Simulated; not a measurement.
Computed with an electronic-structure code on PBE0-D4/def2-TZVP structures; ΔE is electronic, products minus reactants. CBS: MP2 limit from def2 TZ/QZ plus the TZ coupled-cluster correction, frozen cores. Functionals use def2-TZVPP. B3LYP here is the variant with VWN-RPA as its local correlation; programs differ in this.

`[SiH3][C@H]1C[C@@H]1Cl` → `C[Si@H]1C[C@H]1Cl`  (isomerisation)

| level | ΔE (kcal/mol) | difference from CCSD(T)/CBS |
| --- | --- | --- |
| PBE-D4 | -7.5 | -1.4 |
| r2SCAN-D4 | -7.3 | -1.2 |
| B3LYP-D4 | -6.1 | 0.0 |
| B2PLYP | -5.7 | 0.4 |
| PBE | -7.4 | -1.3 |
| r2SCAN | -7.3 | -1.2 |
| PBE0 | -6.3 | -0.2 |
| B3LYP | -5.9 | 0.2 |
| HF/def2-TZVPP | -0.7 | 5.4 |
| SCS-MP2/def2-TZVPP | -3.7 | 2.4 |
| CCSD(T)/def2-TZVPP | -4.9 | 1.2 |
| HF/def2-QZVPP | -0.8 | 5.3 |
| SCS-MP2/def2-QZVPP | -4.3 | 1.8 |
| HF/CBS(def2) | -0.8 | 5.3 |
| MP2/CBS(def2) | -6.1 | 0.0 |
| CCSD/CBS(def2) | -5.5 | 0.6 |
| CCSD(T)/CBS | -6.1 | 0 |

Largest T1 diagnostic among the species: 0.010.

In def2-TZVPP, CCSD(T) changes the Hartree–Fock value by −4.2 kcal/mol (the triples alone add −0.6 kcal/mol) and MP2 changes it by −4.3 kcal/mol. From PBE to PBE0 (25 % exact exchange), in def2-TZVPP and without D4, ΔE moves by +1.1 kcal/mol.

CCSD(T)/CBS has its own doubt, a few kJ/mol and more with outer-core shells, so smaller differences from it don't rank the levels.

Wall-clock times of runs on species here (12 atoms): PBE-D4/def2-TZVPP single point (2 runs), 2.1 to 3.6 s each; r2SCAN-D4/def2-TZVPP single point (2 runs), 3.5 to 6 s each; MP2/def2-QZVPP single point (2 runs), 21 to 36 s each; CCSD(T)/def2-TZVPP single point (2 runs), 1.7 to 3.3 min each. They ran on 4 threads of Arm Neoverse V1 or Intel Xeon Platinum 8488C. The hosts were shared, so the times are rough. The program was a development build.
